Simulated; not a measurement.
The numbers below are computed, except where a source is named.
Exchange energies: the exact (Fock) value of the Kohn-Sham orbitals and density-functional approximations, as 100 (|E| - |E exact|)/|E exact|, negative where the magnitude is too small. Species: Co4+ [Ar] 3d5; As3+ [Ar] 3d10 4s2; Lu3+ [Xe] 4f14; Fr [Rn] 7s1. Level of theory: non-relativistic Kohn-Sham, exchange-only B88, spin-polarised, spherical densities, point nucleus (a radial shooting solver on a logarithmic mesh with Libxc functionals). Every spin shell is full or empty, so the densities are truly spherical. Functionals are evaluated on that one density, not self-consistently.

| functional | Co4+ | As3+ | Lu3+ | Fr |
|---|---|---|---|---|
| exact (hartree) | -56.5988 | -80.4578 | -281.936 | -394.291 |
| LDA | -6.49 | -5.63 | -3.82 | -3.70 |
| B88 | +0.03 | +0.22 | +0.29 | +0.02 |
| revPBE | -0.21 | -0.05 | -0.04 | -0.30 |
| RPBE | -0.11 | +0.02 | 0.00 | -0.27 |
| PW86 | +0.19 | +0.25 | -0.12 | -0.46 |
| WC | -1.22 | -0.87 | -0.44 | -0.64 |
| AM05 | -5.82 | -5.13 | -3.60 | -3.52 |
| G96 | +0.24 | +0.47 | +0.67 | +0.43 |
| APBE | +0.46 | +0.61 | +0.49 | +0.19 |
| MS2 | -0.25 | -0.28 | -0.46 | -0.71 |
| TASK | -2.64 | -2.45 | -1.78 | -1.79 |
| MVS | -0.06 | +0.10 | +0.22 | +0.03 |

Timing: 4 timed runs behind this took 0.12 to 0.28 s of wall time each, on one thread (processor not recorded).
